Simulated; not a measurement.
Relaxation of C2H8FNSi (13 atoms, charge 0, multiplicity 1), to a largest force component of 0.02 eV/Å in at most 40 steps.

Level of theory: RKS PBE-D4/STO-3G.

```xyz
13
Properties=species:S:1:pos:R:3:forces:R:3
C -1.057 0.898 1.149 -2.45 2.78 -0.10
Si 0.145 1.095 -0.205 0.21 2.46 -0.62
N 0.994 -0.334 -0.409 4.05 1.36 1.44
C 0.558 -1.563 -0.897 -5.68 -0.70 -1.45
F 1.460 -2.515 -0.776 3.84 -3.34 0.20
H -1.831 0.169 0.916 -0.19 -0.61 0.08
H -0.609 0.708 2.101 0.52 -0.51 1.16
H -1.625 1.893 1.258 0.73 -1.33 0.01
H -0.504 1.400 -1.457 -0.30 0.15 -0.25
H 1.124 2.163 0.143 -0.51 -0.52 -0.13
H 1.556 -0.549 0.460 0.05 0.08 -0.25
H -0.361 -1.910 -0.299 -0.42 -0.24 -0.13
H 0.168 -1.488 -1.969 0.14 0.41 0.04
```

Q: Where does it end, and by what steps?

A: The forces met the threshold. Limits of this set-up: minimal basis. After 9 steps the energy has fallen by 0.972 eV; H13 moved furthest, 0.61 Å.

```json
{"step": "0", "energy less start (eV)": "0.0000", "largest force component (eV/Å)": "5.679", "accepted": "yes"}
{"step": "1", "energy less start (eV)": "-0.7615", "largest force component (eV/Å)": "1.960", "accepted": "yes"}
{"step": "2", "energy less start (eV)": "-0.8873", "largest force component (eV/Å)": "0.379", "accepted": "yes"}
{"step": "3", "energy less start (eV)": "-0.9350", "largest force component (eV/Å)": "0.690", "accepted": "yes"}
{"step": "4", "energy less start (eV)": "-0.9563", "largest force component (eV/Å)": "0.373", "accepted": "yes"}
{"step": "5", "energy less start (eV)": "-0.9651", "largest force component (eV/Å)": "0.177", "accepted": "yes"}
{"step": "6", "energy less start (eV)": "-0.9688", "largest force component (eV/Å)": "0.076", "accepted": "yes"}
{"step": "7", "energy less start (eV)": "-0.9710", "largest force component (eV/Å)": "0.071", "accepted": "yes"}
{"step": "8", "energy less start (eV)": "-0.9716", "largest force component (eV/Å)": "0.038", "accepted": "yes"}
{"step": "9", "energy less start (eV)": "-0.9717", "largest force component (eV/Å)": "0.013", "accepted": "yes"}
```

```xyz
13
Properties=species:S:1:pos:R:3
C -1.168 0.967 1.068
Si 0.235 1.101 -0.189
N 1.238 -0.365 -0.362
C 0.504 -1.601 -0.818
F 1.411 -2.524 -1.381
H -1.881 0.170 0.798
H -0.790 0.750 2.081
H -1.731 1.914 1.118
H -0.330 1.374 -1.503
H 1.134 2.173 0.219
H 1.719 -0.606 0.550
H -0.064 -2.119 0.020
H -0.256 -1.270 -1.586
```

The run took 18 s on 1 thread of Arm Neoverse V2, on a shared host, peak memory 0.14 GiB.
